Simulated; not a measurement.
Basis-set series for C$_{4}$H$_{6}$F$_{2}$O (`F[C@@H]1CO[C@@H](F)C1`). Charge 0, multiplicity 1. The structure was optimised at the PBE0-D4/def2-TZVP level.

Z-matrix (Å, degrees):
```
C
C 1 1.514
C 1 1.524 2 103.2
F 1 1.387 2 109.8 3 -117.0
H 1 1.092 2 113.1 3 123.6
O 2 1.422 1 104.9 3 28.2
H 2 1.096 1 110.7 3 -91.0
H 2 1.089 1 112.4 3 146.0
C 3 1.526 1 104.2 2 -10.4
H 3 1.089 1 112.7 2 109.0
H 3 1.090 1 109.3 2 -130.0
F 9 1.391 3 108.7 1 107.4
H 9 1.091 3 116.0 1 -132.8
```

```tsv
functional	basis	functions	energy (Eh)	HOMO (eV)	LUMO (eV)
PBE0-D4	def2-TZVPP	301	-430.67540	-8.58	1.28
PBE0-D4	def2-QZVPP	579	-430.69804	-8.63	0.76
ωB97M-V	def2-TZVPP	301	-430.98454	-11.01	2.71
ωB97M-V	def2-QZVPP	579	-431.00620	-11.06	1.90
```

(1) Give the rows for def2-SVP. (Estimate.)

## Answers

(1) The calculation gave: 
| functional | basis | functions | energy (Eh) | HOMO (eV) | LUMO (eV) |
| --- | --- | --- | --- | --- | --- |
| PBE0-D4 | def2-SVP | 128 | -430.17017 | -8.45 | 1.78 |
| ωB97M-V | def2-SVP | 128 | -430.46419 | -10.87 | 3.45 |

Positive LUMOs are unbound and depend on the basis.

Computed with an electronic-structure code.

Wall-clock times of runs on this molecule (13 atoms): PBE0-D4/def2-SVP single point, 1.8 s; B97M-V/def2-TZVPP single point, 11 s; wB97M-V/def2-TZVPP single point, 16 s; PBE0-D4/def2-TZVP vibrational analysis, 5.1 min. They ran on 4 threads of Intel Xeon Platinum 8259CL. The hosts were shared, and the program was a development build.
